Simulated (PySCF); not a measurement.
**Heavy-atom effects in `C#[N]->[Ru+2]1234(<-[C-]#[O+])(<-[C-]#[O+])<-[cH]5[cH]->1[cH]->2[cH-]->3[cH]->45`, [C₈H₆NO₂Ru]+**

Cartesian coordinates in Å; atom numbers follow the order of the lines, from 1:
```xyz
18

Ru    0.063    0.194   -0.438
C     0.417   -1.004    1.416
C    -0.934   -0.502    1.440
C    -0.872    0.912    1.463
C     0.507    1.306    1.407
C     1.294    0.107    1.425
H     0.712   -2.053    1.419
H    -1.841   -1.104    1.460
H    -1.726    1.588    1.491
H     0.887    2.325    1.446
H     2.383    0.060    1.419
C     1.602    0.470   -1.511
O     2.556    0.651   -2.099
C    -0.921    1.444   -1.474
O    -1.518    2.227   -2.040
N    -0.546   -1.339   -1.607
C    -0.896   -2.218   -2.260
H    -1.224   -3.046   -2.878
```

Total charge +1.

[PySCF 2.14 with density-fitted X2C routines: GIAO shieldings; PBE0/pcSseg-1 (x2c-TZVPall-2c with s functions decontracted on Ru), no solvent, Gaussian nuclear model, structure from PBE0-D3(BJ)/def2-SVP]

Equivalent atoms are averaged.

Isotropic shieldings, spin-free X2C:
```json
{"atoms": "Ru1", "σ (ppm)": "-472"}
{"atoms": "O13/O15", "σ (ppm)": "-109.1"}
{"atoms": "N16", "σ (ppm)": "41.4"}
{"atoms": "C2/C3/C4/C5/C6", "σ (ppm)": "89.9"}
{"atoms": "C12/C14", "σ (ppm)": "-33.4"}
{"atoms": "C17", "σ (ppm)": "52.3"}
{"atoms": "H7/H8/H9/H10/H11", "σ (ppm)": "25.74"}
{"atoms": "H18", "σ (ppm)": "27.21"}
```

(1) Give the shieldings of the two-component calculation and the changes.

(2) How much does spin–orbit coupling lower the total energy, and what happens to the HOMO–LUMO gap?

## Answers

(1) 
| atoms | place against the nearest atom past Zn | spin change | σ, full (ppm) |
| --- | --- | --- | --- |
| Ru1 | itself | +561 | 90 |
| O13/O15 | 2 bonds away | +1.8 | -107.3 |
| N16 | bonded | +25.9 | 67.4 |
| C2/C3/C4/C5/C6 | bonded | +1.3 | 91.2 |
| C12/C14 | bonded | +15.2 | -18.2 |
| C17 | 2 bonds away | +1.2 | 53.4 |
| H7/H8/H9/H10/H11 | 2 bonds away | -0.21 | 25.53 |
| H18 | 3 bonds away | +0.18 | 27.39 |

Spin change: spin–orbit X2C less spin-free X2C; at a heavy nucleus it also holds the spin-dependent field terms, which shield all compounds of the element alike (a few ppm at F already). Among H and C the largest spin change is at C12/C14 (bonded): shielded by 15.2 ppm, so its chemical shift falls against a spin-free estimate.

(2) With screened-nuclear spin–orbit coupling the energy falls by 9.7 eV, nearly all of it in the cores of the heavy atoms; the gap goes from 6.05 to 6.04 eV.

Timing: of two timed runs behind this (inputs of 18 atoms), the shorter took 3.9 min of wall time and the longer 13 min, on one thread of Arm Neoverse V2. The hosts were shared with other jobs.
